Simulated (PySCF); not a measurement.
C7H12S.
Geometry (GFN2-xTB, Å), atoms numbered from 1 in this order:
```
atom  x, y, z in Å
C1     2.6279    0.0010   -0.3765
C2     1.4870   -0.4436    0.5283
C3     0.1969    0.3344    0.2587
C4    -0.4368    0.0773   -1.1145
C5    -1.9265    0.3478   -0.8997
C6    -2.1866   -0.1907    0.5069
C7    -0.8972    0.0092    1.2353
S8    -0.7153   -0.1095    2.8395
H9     3.5356   -0.5450   -0.1318
H10    2.3889   -0.1852   -1.4208
H11    2.8243    1.0636   -0.2507
H12    1.2952   -1.5095    0.3835
H13    1.7668   -0.2955    1.5730
H14    0.4170    1.4047    0.3685
H15   -0.0117    0.7072   -1.8934
H16   -0.2845   -0.9675   -1.3924
H17   -2.5490   -0.1312   -1.6534
H18   -2.1186    1.4218   -0.9267
H19   -2.3961   -1.2647    0.4764
H20   -3.0223    0.2863    1.0190
```

NICS = −σ at a ghost point: NICS(0) at the centroid of the ring atoms, NICS(1) 1 Å to either side along the normal of their mean plane, zz for the tensor component along that normal. Level: GIAO PBE0/pcSseg-1 (PySCF, non-relativistic, gas phase) on the GFN2-xTB geometry, one conformer.

Ring bond lengths (Å), with Mayer bond orders in brackets: C3–C4 1.534 (0.98), C4–C5 1.529 (1.04), C5–C6 1.528 (1.02), C6–C7 1.494 (0.99), C7–C3 1.502 (0.94).

Problem. What do the NICS probes read (ppm)?

Solution. 
```csv
ring,type,NICS(0),"NICS(1), two faces","NICS(1)zz, two faces",rms pucker (Å),"centre to ring atoms, mean (Å)"
C3–C4–C5–C6–C7,5-membered carbocycle; formal bonds all single,2.4,-2.6 / -2.7,-2.7 / -1.8,0.16,1.27
```

Problem. What do they say, and how far can they be read as aromaticity?

Solution. 
- C3–C4–C5–C6–C7: mean NICS(1)zz -2.2 ppm, near zero. C3, C4, C5, C6 have four or more neighbours, and the NICS criterion for π rings isn't applied. NICS(0) lies 5 ppm above the mean NICS(1).

Problem. What is the mean of the two in-plane components of NICS at the first NICS(1) probe listed for ring C3–C4–C5–C6–C7, 1 Å off the ring?

Solution. The isotropic value is a third of the trace: (3 × -2.6 − (-2.7))/2 = -2.6 ppm.

Problem. How shielded are the nuclei of the rings and their hydrogens (means over atoms taken as equivalent)?

Solution. 
| atoms | environment | σ isotropic (ppm) | principal values of the symmetric part, first atom (ppm) |
| --- | --- | --- | --- |
| C3 | sp3 CH carbon | 120.7 | 97.3, 117.3, 147.6 |
| C4 | ring CH2 carbon | 150.2 | 129.8, 153.3, 167.4 |
| C5 | ring CH2 carbon | 158.9 | 138.7, 164.9, 173.1 |
| C6 | ring CH2 carbon | 130.3 | 110.5, 116.0, 164.5 |
| C7 | thiocarbonyl carbon | -103.7 | -258.4, -164.1, 111.5 |
| H14 | methine hydrogen | 29.42 | 27.0, 28.3, 32.9 |
| H15 | methylene hydrogen | 29.20 | 24.0, 29.4, 34.2 |
| H16 | methylene hydrogen | 30.27 | 25.1, 30.9, 34.9 |
| H17 | methylene hydrogen | 29.60 | 25.1, 27.3, 36.5 |
| H18 | methylene hydrogen | 29.78 | 25.0, 28.1, 36.3 |
| H19 | methylene hydrogen | 28.74 | 24.9, 28.0, 33.3 |
| H20 | methylene hydrogen | 28.34 | 23.7, 28.5, 32.8 |

Hardware: one thread, Arm Neoverse V2 (aarch64), shared host. Cost: 31 s, 0.92 GiB resident at most. This is the whole shielding run at PBE0/pcSseg-1, SCF included.
